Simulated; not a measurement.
Task: All-electron atom: Np III in [Rn] 5f5. Calculated with a radial shooting solver on a logarithmic mesh with Libxc functionals: Dirac Kohn-Sham, PBEsol, spin-unpolarised, spherical densities, finite nucleus; open shells fill j = l - 1/2 first; Fermi nuclear charge, rms radius 5.7436 fm. Some entries of the table are withheld. Estimate them.

| orbital | occ. | eigenvalue (hartree) | <r> (bohr) |
|---|---|---|---|
| 1s1/2 | 2 | -4362.367 | 0.01345 |
| 2s1/2 | 2 | -818.4357 | 0.05563 |
| 2p1/2 | 2 | -790.4415 | 0.04495 |
| 2p3/2 | 4 | -642.0997 | 0.05531 |
| 3s1/2 | 2 | -207.5766 | 0.1449 |
| 3p1/2 | 2 | -194.6313 | 0.1359 |
| 3p3/2 | 4 | -160.3590 | 0.1546 |
| 3d3/2 | 4 | -139.5808 | (1) |
| 3d5/2 | 6 | -132.6636 | (2) |
| 4s1/2 | 2 | -53.46252 | 0.3147 |
| 4p1/2 | 2 | -47.57178 | 0.3126 |
| 4p3/2 | 4 | -38.58476 | 0.3494 |
| 4d3/2 | 4 | -29.13089 | 0.3457 |
| 4d5/2 | 6 | -27.48258 | 0.3567 |
| 4f5/2 | 6 | (3) | 0.3449 |
| 4f7/2 | 8 | (4) | 0.3503 |
| 5s1/2 | 2 | -12.19556 | 0.6540 |
| 5p1/2 | 2 | (5) | 0.6794 |
| 5p3/2 | 4 | (6) | 0.7591 |
| 5d3/2 | 4 | -4.32692 | 0.8493 |
| 5d5/2 | 6 | -4.00771 | 0.8779 |
| 6s1/2 | 2 | -2.19377 | 1.455 |
| 6p1/2 | 2 | -1.53327 | 1.630 |
| 6p3/2 | 4 | -1.19497 | 1.873 |
| 5f5/2 | 5 | -0.52969 | 1.445 |
| 7s1/2 | 0 | (7) | 3.551 |
| 5f7/2 | 0 | -0.49700 | 1.496 |
| 6d3/2 | 0 | -0.49061 | 2.752 |
| 6d5/2 | 0 | -0.46707 | 2.868 |

Result: 
(1) 3d3/2 <r> (bohr): 0.1332
(2) 3d5/2 <r> (bohr): 0.1387
(3) 4f5/2 eigenvalue (hartree): -15.04710
(4) 4f7/2 eigenvalue (hartree): -14.61353
(5) 5p1/2 eigenvalue (hartree): -9.88258
(6) 5p3/2 eigenvalue (hartree): -7.72652
(7) 7s1/2 eigenvalue (hartree): -0.52081

Cost: the run behind this needed 0.26 s (wall time) on one thread (processor not recorded).
